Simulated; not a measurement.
Values are calculated unless marked as measured or tabulated.
All-electron atom: Pd IV in [Kr] 4d7. Level of theory: Dirac Kohn-Sham, exchange-only LDA, spin-unpolarised, spherical densities, finite nucleus; open shells fill j = l - 1/2 first; Fermi nuclear charge, rms radius 4.5318 fm (a radial shooting solver on a logarithmic mesh with Libxc functionals).

Radial electron density D(r) = 4 pi r^2 rho(r):

r (bohr),D(r) (e/bohr)
0.003957,11.75
0.005236,17.71
0.006984,25.95
0.009315,36.09
0.01232,46.54
0.01644,55.41
0.02192,59.28
0.02901,56.94
0.03869,51.80
0.0516,52.11
0.06828,62.07
0.09107,73.06
0.1215,68.72
0.1607,53.35
0.2143,50.01
0.2859,58.43
0.3783,49.33
0.5045,25.29
0.6729,15.61
0.8975,16.89
1.188,12.75
1.584,5.703
2.112,1.635
2.795,0.3048
3.728,0.02702
4.972,0.0008632

D(r) has 4 maxima, at r = 0.0225, 0.0987, 0.298, 0.883 bohr, and minima at 0.0447, 0.193, 0.684 bohr, inside which lie 2.05, 11.12, 29.14 electrons.

The calculation behind this took 0.16 s of wall time on one thread of Arm Neoverse N1. The host was shared, so the time is rough.
